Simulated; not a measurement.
Reaction (isomerisation): `[SiH3][C@@H]1N[Si@H]1Cl` → `C=N[SiH]([SiH3])Cl`

Isolated molecules relaxed with PBE0-D4/def2-TZVP; ΔE leaves out vibrations. CCSD(T)/CBS is the MP2 limit (def2-TZVPP, def2-QZVPP) plus CCSD(T) − MP2 in def2-TZVPP, frozen cores. One conformer a species, not always the lowest.

```json
{"species": "`[SiH3][C@@H]1N[Si@H]1Cl`", "MP2/def2-TZVPP energy (Eh)": "-1134.07071"}
{"species": "`C=N[SiH]([SiH3])Cl`", "MP2/def2-TZVPP energy (Eh)": "-1134.08857"}
```

**Question.** Work out ΔE.

**Answer.** ΔE = (-1134.08857) − (-1134.07071) = -0.01786 Eh = -46.9 kJ/mol. CCSD(T)/CBS gives -58.1 kJ/mol.

Largest T1 diagnostic among the species: 0.013.

In def2-TZVPP, CCSD(T) changes the Hartree–Fock value by +27.0 kJ/mol (the triples alone add +1.3 kJ/mol) and MP2 changes it by +42.0 kJ/mol. From PBE to PBE0 (25 % exact exchange), in def2-TZVPP and without D4, ΔE moves by +5.2 kJ/mol.

Wall-clock times of runs on species here (11 atoms): PBE0-D4/def2-TZVPP single point (2 runs), 3.7 to 3.9 s each; PBE0-D4/def2-TZVP vibrational analysis, 2.9 min. They ran on 4 threads of Arm Neoverse V1 (where recorded). Some hosts were shared, and the program was a development build.
